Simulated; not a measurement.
All-electron atom: Ac2+ in [Rn] 7p1 (not the ground configuration).

Method: scalar-relativistic Kohn-Sham, PBE, spin-polarised, spherical densities, finite nucleus; open shells are filled with parallel spins first (spin-orbit coupling, left out, can overturn this in heavy ions); Fermi nuclear charge, rms radius 5.6697 fm; computed with a radial shooting solver on a logarithmic mesh with Libxc functionals.

Energy parts (Ry):
| part | energy |
|---|---|
| total | -51381.3799 |
| kinetic | 59579.4345 |
| electron-nucleus | -129242.5576 |
| Hartree | 19170.1374 |
| exchange-correlation | -888.3942 |

Orbitals (lengths in bohr, moments of r in powers of bohr; <r^-3> diverges for s and p1/2; r(90%) holds 90 % of the orbital's charge):
orbital  occ.  eigenvalue (Ry)  r(90%)  <r^-3>
1s up       1        -7864.728  0.0264       -
1s down     1        -7864.728  0.0264       -
2s up       1        -1453.006  0.0939       -
2s down     1        -1453.006  0.0939       -
2p up       3        -1221.122  0.0909   41300
2p down     3        -1221.122  0.0909   41300
3s up       1        -363.2141   0.228       -
3s down     1        -363.2138   0.228       -
3p up       3        -298.2341   0.238    9889
3p down     3        -298.2339   0.238    9889
3d up       5        -238.7773   0.223    1131
3d down     5        -238.7770   0.223    1131
4s up       1        -91.10124   0.483       -
4s down     1        -91.10083   0.483       -
4p up       3        -69.83522   0.524    2550
4p down     3        -69.83478   0.524    2550
4d up       5        -47.39246   0.559   263.8
4d down     5        -47.39198   0.559   263.8
4f up       7        -23.24816   0.590   57.68
4f down     7        -23.24765   0.590   57.68
5s up       1        -20.42630    1.01       -
5s down     1        -20.42524    1.01       -
5p up       3        -14.00839    1.15   571.0
5p down     3        -14.00734    1.15   571.0
5d up       5         -7.02314    1.40   46.57
5d down     5         -7.02149    1.40   46.58
6s up       1         -4.09893    2.26       -
6s down     1         -4.09323    2.26       -
6p up       3         -2.57372    2.77   92.32
6p down     3         -2.56572    2.76   92.66
7p up       1         -0.82462    6.45   15.17

The highest occupied level is 7p up at -11.220 eV. The electron density at the nucleus is 5.31e+06 e/bohr^3 (large components only). The density falls to 0.001 e/bohr^3 at r = 4.88 bohr. Spin moment in Bohr magnetons: 1.

Time and hardware: the run behind this took 0.36 s of wall time on one thread (processor not recorded).
